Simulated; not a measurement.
System: NbO2Cl, net charge 0, singlet state. 
Coordinates optimised at B3LYP-D3(BJ)/def2-TZVP:
```xyz
4

Nb     0.2552     0.0114     0.3311
O      1.6675    -0.7496    -0.2726
O     -0.4929    -1.0963     1.4042
Cl    -1.1682     0.8412    -1.3312
```
Charge 0, spin multiplicity 1.

Property: vertical electron affinity (to the doublet state of charge -1; a negative value means that the extra electron is unbound and the number depends on the basis; each state is the SCF solution reached for its spin; for the singlet T1 is 0.030), in eV. Correlated levels leave the core frozen; radicals and triplets are spin-unrestricted; no spin-orbit term is included. The frozen core is the preceding noble-gas configuration, with the filled d and f shells of earlier blocks. Past Kr the def2 sets carry scalar-relativistic core potentials. Rows without aug- sets lack part of the diffuse shells that anions need, so they hang on the basis. 

| level | program | vertical electron affinity (eV) |
|---|---|---|
| HF/def2-SVPD | unnamed code | 2.43 |
| HF/def2-TZVPPD | unnamed code | 2.34 |
| HF/def2-QZVPPD | unnamed code | 2.34 |
| PBE/def2-TZVPD | unnamed code | ? |
| B3LYP/def2-TZVPD | unnamed code | ? |
| wB97M-V/def2-TZVPD | unnamed code | 2.34 |
| wB97X/def2-TZVPD | unnamed code | 2.27 |
| B2PLYP/def2-TZVPD | unnamed code | 2.11 |
| CCSD/def2-SVPD | unnamed code | ? |

### Question
Complete the blanks.

### Answer

- PBE/def2-TZVPD, vertical electron affinity (eV): 2.17
- B3LYP/def2-TZVPD, vertical electron affinity (eV): 2.39
- CCSD/def2-SVPD, vertical electron affinity (eV): 2.30
